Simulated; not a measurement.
Results of a calculation; reference values are marked as such.
Bh I, configuration [Rn] 5f14 6d5 7s2 (the NIST ground configuration). Level of theory: scalar-relativistic Kohn-Sham, PBEsol, spin-polarised, spherical densities, finite nucleus; open shells are filled with parallel spins first (spin-orbit coupling, left out, can overturn this in heavy ions); Fermi nuclear charge, rms radius 5.97 fm (estimated from 0.836 A^(1/3) + 0.57 fm); hard spherical wall at 10 bohr (a radial shooting solver on a logarithmic mesh with Libxc functionals).

Normalised radial functions P(r) = r R(r), r in bohr:

r	6p down	7s up
0.001947	0.0127	0.0533
0.003122	0.0257	0.0586
0.005045	0.0508	0.0541
0.008088	0.0937	0.0311
0.01297	0.1552	-0.0156
0.02095	0.2077	-0.0709
0.03359	0.1627	-0.0742
0.05386	-0.0657	0.0286
0.08704	-0.2843	0.1161
0.1395	0.0223	-0.0517
0.2237	0.3857	-0.1289
0.3615	-0.3042	0.1988
0.5796	-0.3441	-0.0362
0.9292	0.8236	-0.3220
1.502	0.8772	0.2868
2.407	0.2585	0.6930
3.86	0.0234	0.4166
6.238	0.0004	0.0888
10	0.0000	0.0000

6p down: eigenvalue -42.334 eV, 4 radial nodes at r = 0.0484, 0.137, 0.308, 0.670 bohr, <r> = 1.32 bohr, 90 % of the charge inside 1.90 bohr. 7s up: eigenvalue -8.036 eV, 6 radial nodes at r = 0.0113, 0.0488, 0.126, 0.274, 0.562, 1.25 bohr, <r> = 2.82 bohr, 90 % of the charge inside 4.12 bohr.

The run behind this took 0.51 s on one thread (processor not recorded).
